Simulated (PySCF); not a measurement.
Run record: geometry optimisation, `BOB(CC)c1ccccc1`.

Method: PBE0-D3(BJ)/def2-SVP geometry optimisation, gas phase (PySCF 2.14.0). Start geometry: GFN2-xTB. A driver script takes a list of jobs; this job's settings line and coordinates (Å) are shown.

Input:
```
{"job": {"xc": "PBE0", "basis": "def2-SVP", "d3": "d3bj", "grid": 1, "kind": "geom"}, "charge": 0, "multiplicity": 1}
B      1.081703     3.170719    -0.489431
O      1.019397     1.924610    -0.141354
B      0.897615     0.666885     0.187172
C      2.210621    -0.208073     0.500660
C      2.455881    -1.278304    -0.570074
C     -0.550104     0.023238     0.217394
C     -0.822229    -1.196317     0.839691
C     -2.093714    -1.740982     0.833482
C     -3.130867    -1.078656     0.198621
C     -2.888077     0.135770    -0.420927
C     -1.615607     0.675975    -0.406945
H      1.186793     3.452007    -1.632417
H      1.036364     4.011914     0.338494
H      3.093132     0.432882     0.558074
H      2.119960    -0.704589     1.469265
H      1.597712    -1.941386    -0.652572
H      3.333064    -1.875622    -0.326687
H      2.617939    -0.814117    -1.540513
H     -0.025634    -1.724497     1.342635
H     -2.278012    -2.686441     1.323653
H     -4.123994    -1.504225     0.188830
H     -3.693528     0.660894    -0.914322
H     -1.433168     1.625299    -0.892650
```

Output:
```
step   0  E = -436.26220867  max force = 0.050064
step   1  E = -436.26826039  max force = 0.006421
step   2  E = -436.26835188  max force = 0.002092
step   3  E = -436.26834882  max force = 0.002346
step   4  E = -436.26840076  max force = 0.001083
step   5  E = -436.26841746  max force = 0.000883
step   6  E = -436.26844722  max force = 0.000562
step   7  E = -436.26848006  max force = 0.000610
step   8  E = -436.26851207  max force = 0.001003
step   9  E = -436.26853405  max force = 0.000528
step  10  E = -436.26854482  max force = 0.000208
optimisation converged
```

Energies in Eh; «max force» is the largest Cartesian gradient component in Eh/bohr.

Problem. Give the first gradient maximum in eV/Å.

Solution. With 1 Eh/bohr = 51.422 eV/Å, 2.574 eV/Å.

Problem. How much energy does the optimisation release, in eV?

Solution. E(step 0) − E(last step) = 0.006336 Eh, which is 0.172 eV.

Main results: final energy -436.26854 Eh after 10 steps; dipole 1.20 D.

Problem. Where do the atoms end?

Solution. 0.201 Å rms from the input after alignment:
```
atom  x, y, z in Å
B1     1.2808    2.8364   -0.4942
O2     1.1086    1.5894   -0.0685
B3     0.9504    0.3198    0.3686
C4     2.2379   -0.4997    0.7783
C5     2.6612   -1.4789   -0.3231
C6    -0.5033   -0.2704    0.3842
C7    -0.7566   -1.5576    0.8881
C8    -2.0426   -2.0925    0.8968
C9    -3.1090   -1.3455    0.3975
C10   -2.8837   -0.0643   -0.1074
C11   -1.5954    0.4621   -0.1113
H12    1.4770    3.0295   -1.6751
H13    1.2325    3.7430    0.3093
H14    3.0652    0.1953    0.9961
H15    2.0448   -1.0579    1.7108
H16    1.8641   -2.2033   -0.5522
H17    3.5571   -2.0515   -0.0364
H18    2.8969   -0.9518   -1.2612
H19    0.0688   -2.1538    1.2862
H20   -2.2160   -3.0954    1.2946
H21   -4.1195   -1.7623    0.4024
H22   -3.7176    0.5237   -0.4985
H23   -1.4292    1.4665   -0.5103
```

The run took 5.2 min wall on Arm Neoverse V1, one thread, no GPU, on a shared host.
Labels such as C1 count atoms from 1, the log's own numbers from 0.
